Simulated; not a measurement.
Species: Th LXXII. Configuration: [Ar] 3d1. Calculated with a radial shooting solver on a logarithmic mesh with Libxc functionals: Dirac Kohn-Sham, PBE, spin-unpolarised, spherical densities, point nucleus; open shells are shared between the two j in proportion to 2j + 1.

Spin-orbit splittings of the eigenvalues, e(l+1/2) - e(l-1/2), with zeta = 2 splitting/(2l+1) and mean radii in bohr:

shell  occ.  splitting (eV)  zeta (eV)  <r> j=l-1/2  <r> j=l+1/2
2p        6            3485       2323      0.04710      0.05682
3p        6           914.4      609.6       0.1344       0.1494
3d        1           199.7      79.88       0.1273       0.1318
4p        0           352.2      234.8       0.2660       0.2864

Cost: the calculation behind this took 0.11 s of wall time on one thread (processor not recorded).
